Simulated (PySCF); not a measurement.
**Spinor energies of Po⁻ (polonium, charge -1)**

Start: [Xe] 4f14 5d10 6s2 6p5; 6p1/2 filled at m_j = +1/2; 6p3/2 filled at m_j = -3/2, -1/2, +1/2, +3/2. Calculated with PySCF 2.14 in x2c-TZVPall-2c with one added diffuse shell each of s, p, d, f type (12s12p10d4f, 126 functions): generalised Hartree-Fock with the X2C-1e Hamiltonian and a Gaussian nucleus; one run each with spin-orbit coupling (SO) screened by Boettger's factors, then bare. This is a chosen level, not necessarily the ground level.

| spinor shell | electrons | ε, screened SO (eV) | ε, bare SO (eV) | weight of nominal j (bare SO) | rms radius, bare SO (bohr) |
| --- | --- | --- | --- | --- | --- |
| 1s1/2 | 2 | -93593.4 | -93590.7 | 1.000 | 0.0175 |
| 2s1/2 | 2 | -17044.1 | -17043.2 | 1.000 | 0.0706 |
| 2p1/2 | 2 | -16358.2 | -16413.0 | 1.000 | 0.0594 |
| 2p3/2 | 4 | -13897.3 | -13881.5 | 1.000 | 0.0682 |
| 3s1/2 | 2 | -4206.0 | -4205.7 | 1.000 | 0.180 |
| 3p1/2 | 2 | -3896.7 | -3908.8 | 1.000 | 0.171 |
| 3p3/2 | 4 | -3336.4 | -3332.7 | 1.000 | 0.189 |
| 3d3/2 | 4 | -2837.0 | -2846.9 | 1.000 | 0.165 |
| 3d5/2 | 6 | -2719.0 | -2712.8 | 1.000 | 0.170 |
| 4s1/2 | 2 | -1013.7 | -1013.6 | 1.000 | 0.393 |
| 4p1/2 | 2 | -877.44 | -880.53 | 1.000 | 0.395 |
| 4p3/2 | 4 | -736.55 | -735.62 | 1.000 | 0.431 |
| 4d3/2 | 4 | -515.21 | -517.48 | 1.000 | 0.436 |
| 4d5/2 | 6 | -488.19 | -486.76 | 1.000 | 0.449 |
| 4f5/2 | 6 | -197.62 | -199.30 | 1.000 | 0.464 |
| 5s1/2 | 2 | -190.43 | -190.42 | 1.000 | 0.866 |
| 4f7/2 | 8 | -191.68 | -190.37 | 1.000 | 0.468 |
| 5p1/2 | 2 | -140.09 | -140.73 | 1.000 | 0.923 |
| 5p3/2 | 4 | -112.33 | -112.15 | 1.000 | 1.01 |
| 5d3/2 | 4 | -38.450 | -38.787 | 1.000 | 1.23 |
| 5d5/2 | 6 | -34.686 | -34.496 | 1.000 | 1.28 |
| 6s1/2 | 2 | -15.847 | -15.855 | 0.998 | 2.31 |
| 6p1/2 | 1 | -5.495 | -5.567 | 1.000 | 2.83 |
| 6p3/2 | 4 | -1.798 | -1.790 | 0.999 | 3.60 |

```tsv
quantity	screened SO	bare SO
E (hartree)	-22219.66877	-22222.28539
M_J	1/2	1/2
⟨J²⟩	0.773	0.773
⟨L²⟩	2.357	2.378
⟨S²⟩	1.079	1.100
```

Each row is a mean over spinors that exchange with the open shell spreads, by up to 1.026 eV (6s1/2).

Breit and QED terms are absent; they matter most for the inner s and p1/2 levels.

Densities and radii are taken from the X2C orbitals without a picture-change correction, which distorts them close to the nucleus.

Cost: two timed runs behind this took 17 s of wall time each, on one thread of Arm Neoverse V1. The hosts were shared with other jobs, which can slow a run. Work shared with other runs, such as the integrals, isn't counted.
